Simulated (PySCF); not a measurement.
Cl2Te, triplet, at a GFN2-xTB geometry (a higher spin typed on purpose: for a closed-shell molecule this is an excited state) (core potentials on Te). Base run: M062X/def2-SVP run with PySCF.

PySCF was given this input:
```python
from pyscf import gto, scf, dft

mol = gto.Mole()
mol.atom = '''
    Te   -0.068246   -0.051895    0.739223
    Cl    1.149156    1.355091   -1.200721
    Cl   -0.940405   -1.196353   -1.060433
'''
mol.basis = 'def2-svp'
mol.ecp = {'Te': 'def2-svp'}
mol.charge = 0
mol.spin = 2
mol.verbose = 4
mol.build()

mf = dft.UKS(mol)
mf.xc = 'm062x'
mf.kernel()
```

Variants of this job, named by their change:

| change | ΔE vs base (eV) | <S^2> | SCF cycles | dipole (D) |
|---|---|---|---|---|
| base | 0.00 | 2.019 | 16 | 4.50 |
| charge = 0; multiplicity = 7 | 15.98 | 12.007 | 37 | 2.54 |
| charge = 2; multiplicity = 3 | 25.11 | 2.013 | 24 | - |
| charge = 1; multiplicity = 4; reference = restricted open-shell | 9.92 | 3.750 | 18 | - |
| reference = restricted open-shell | 0.12 | 2.000 | 14 | 4.52 |
| charge = -1; multiplicity = 2; reference = restricted open-shell | -2.76 | 0.750 | 13 | - |
| charge = 0; multiplicity = 7; reference = restricted open-shell | 16.04 | 12.000 | 33 | 2.70 |
| charge = 1; multiplicity = 2 | 8.53 | 0.826 | 21 | - |
| charge = 1; multiplicity = 4 | 9.78 | 3.766 | 25 | - |
| charge = 0; multiplicity = 1 | -0.64 | 0.000 | 13 | 3.67 |
| charge = -1; multiplicity = 2 | -2.81 | 0.757 | 13 | - |
| charge = 0; multiplicity = 5 | 3.24 | 6.009 | 19 | 1.64 |

Open shells are given as the SCF converged; they aren't shown to be the lowest states, and a large step between rows can be another state.

All states are at the same geometry, so the differences are vertical. Another spin state of an ion may lie lower. Anions depend strongly on diffuse functions, and one that lies above the neutral species isn't bound at this level. A row whose <S^2> is well above S(S+1) is a mixture of spin states.
